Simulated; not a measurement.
[Ni(dmso-O)(H2O)5]2+ (C₂H₁₆NiO₆S²⁺), 26 atoms. Hardware: 4 threads of Arm Neoverse V1 on a shared host.

Correlated methods freeze 18 core orbitals; core or outer-core shells of Ni are correlated, in sets that lack core-valence functions.

How many basis functions does each of these runs have, and roughly what does it cost? BLYP-D4/def2-TZVP, charge 2 triplet, energy and forces, from earlier orbitals; r2SCAN-D4/def2-TZVP, charge 3 quartet at the geometry of the charge 2 triplet, energy, from earlier orbitals; PBE0-D4/def2-TZVP, charge 3 quartet at the geometry of the charge 2 triplet, energy; r2SCAN-D4/def2-TZVP, charge 2 singlet, energy, from earlier orbitals; PBE-D4/def2-TZVP, charge 3 quartet at the geometry of the charge 2 triplet, energy, from earlier orbitals; PBE-D4/def2-TZVP, charge 2 singlet, energy, from earlier orbitals; r2SCAN-D4/def2-TZVP, charge 2 triplet, energy and forces, from earlier orbitals; B3LYP-D4/def2-TZVP, charge 2 triplet, energy, from earlier orbitals; MP2/def2-SVP, charge 2 triplet, energy, from earlier orbitals; BLYP-D4/def2-TZVP, charge 2 singlet, energy, from earlier orbitals; PBE0-D4/def2-SVP, charge 2 triplet, energy, from earlier orbitals; PBE-D4/def2-SVP, charge 2 singlet, relaxation, 44 steps.

Other jobs shared the machine, so times can vary by a factor of up to 3. A dash marks memory too small to be measured apart from the calling script's.

```tsv
run	functions	fitting or Cholesky vectors	wall time	peak host memory (GiB)
PBE-D4/def2-TZVP, charge 2 singlet, energy, from earlier orbitals	426	2678	13 s	0.98
BLYP-D4/def2-TZVP, charge 2 singlet, energy, from earlier orbitals	426	2678	14 s	0.98
r2SCAN-D4/def2-TZVP, charge 2 singlet, energy, from earlier orbitals	426	2678	23 s	1
PBE-D4/def2-TZVP, charge 3 quartet at the geometry of the charge 2 triplet, energy, from earlier orbitals	426	2678	23 s	1.2
BLYP-D4/def2-TZVP, charge 2 triplet, energy and forces, from earlier orbitals	426	2678	24 s	1.2
PBE0-D4/def2-SVP, charge 2 triplet, energy, from earlier orbitals	241	2393	25 s	1.2
MP2/def2-SVP, charge 2 triplet, energy, from earlier orbitals	241	2393	28 s	1.3
r2SCAN-D4/def2-TZVP, charge 2 triplet, energy and forces, from earlier orbitals	426	2678	47 s	1.3
r2SCAN-D4/def2-TZVP, charge 3 quartet at the geometry of the charge 2 triplet, energy, from earlier orbitals	426	2678	49 s	1.4
B3LYP-D4/def2-TZVP, charge 2 triplet, energy, from earlier orbitals	426	2753	97 s	3
PBE-D4/def2-SVP, charge 2 singlet, relaxation, 44 steps	241	2699	3.1 min	–
PBE0-D4/def2-TZVP, charge 3 quartet at the geometry of the charge 2 triplet, energy	426	2779	5.5 min	3.2
```
